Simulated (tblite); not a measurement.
C5H8NS (doublet state).
Atom-mapped SMILES: `[CH2:1][C:2](=[S:3])[NH:4][CH2:5][CH:6]=[CH2:7]` (hydrogens: H8, H9 on C1; H10 on N4; H11, H12 on C5; H13 on C6; H14, H15 on C7)

Cartesian coordinates in Å at the GFN2-xTB level; atoms count from 1:
```
atom  x, y, z in Å
C1    -2.7537   -0.2604    0.7867
C2    -1.7239   -0.2856   -0.1063
S3    -1.7611   -1.4328   -1.3888
N4    -0.6913    0.5940   -0.0254
C5     0.5352    0.4766   -0.7794
C6     1.5585   -0.3596   -0.0656
C7     2.7761    0.0526    0.2300
H8    -3.5843   -0.9295    0.6750
H9    -2.7582    0.4162    1.6244
H10   -0.6392    1.1414    0.8215
H11    0.2837    0.0055   -1.7362
H12    0.9256    1.4806   -0.9674
H13    1.2221   -1.3502    0.2100
H14    3.4835   -0.5778    0.7409
H15    3.1225    1.0370   -0.0414
```

Method: GFN2-xTB as coded in tblite; computed harmonic values from a numerical Hessian at the method's own geometry, unscaled. This tight-binding method is rough: wavenumbers can miss measured ones by several per cent, in bad cases by 10 to 20. One conformer, not necessarily the lowest. Open shells enter through the occupations alone, without spin polarisation, and single modes of such species can be off by tens of per cent.

Harmonic wavenumbers (cm⁻¹): 34.8, 54.2, 88.0, 226.0, 326.5, 346.9, 398.4, 415.3, 477.3, 522.6, 556.2, 636.4, 701.5, 749.2, 893.8, 899.8, 943.6, 959.5, 1022.5, 1079.9, 1138.3, 1193.5, 1256.0, 1273.1, 1303.0, 1325.7, 1408.9, 1415.1, 1429.6, 1503.7, 1714.8, 2933.5, 2957.8, 3067.2, 3095.8, 3101.4, 3126.9, 3175.9, 3424.8.

A = 4189, B = 1211, C = 1040 MHz; mass 114.038 u (most abundant isotopes); point group C1, symmetry number 1; spin multiplicity 2.

**Question.** Zero-point energy?

**Answer.** Half the sum of the wavenumbers: 25589 cm⁻¹ = 306.11 kJ/mol.

**Question.** Entropy at 500 K, 1 bar (ideal gas, RRHO, classical rotation)?

**Answer.** Translation 178.67, rotation 125.70, vibration 166.68, spin (R ln 2) 5.76: S = 476.8 J/(mol K).

**Question.** And Cp and H(500 K) − H(0)?

**Answer.** Cp = 192.79 J/(mol K), of which vibrations give 159.53 (their classical limit is 39 R = 324.3); H(500 K) − H(0) = 58.13 kJ/mol without the zero-point energy, 41.50 from vibrations.

**Question.** Blend soft modes into free rotors: weight 1/[1 + (100 cm⁻¹/ν̃)⁴] for the oscillator and the rest for a rotor with moment μB/(μ + B), μ = h/(8π²ν), B = 10⁻⁴⁴ kg m². What vibrational entropy results?

**Answer.** 148.03 J/(mol K) in place of 166.68, which changes −T·S at 500 K by +9.32 kJ/mol.

**Question.** What must be added to the electronic energy to get the Gibbs energy at 500 K and 1 bar?

**Answer.** ZPE + [H(500 K) − H(0)] − T·S = 306.11 + 58.13 − 238.41 = 125.83 kJ/mol.

Hindered rotation and anharmonicity are outside this model. Other conformers, if any are populated, would add a mixing term that is left out. The structure is chiral; the term R ln 2 for an equal mix with its mirror image is left out.

Time and hardware: the GFN2-xTB harmonic vibrations run behind this (15 atoms in its input) needed 0.8 s on one thread of Arm Neoverse N1. The host was shared with other jobs, which can slow a run.
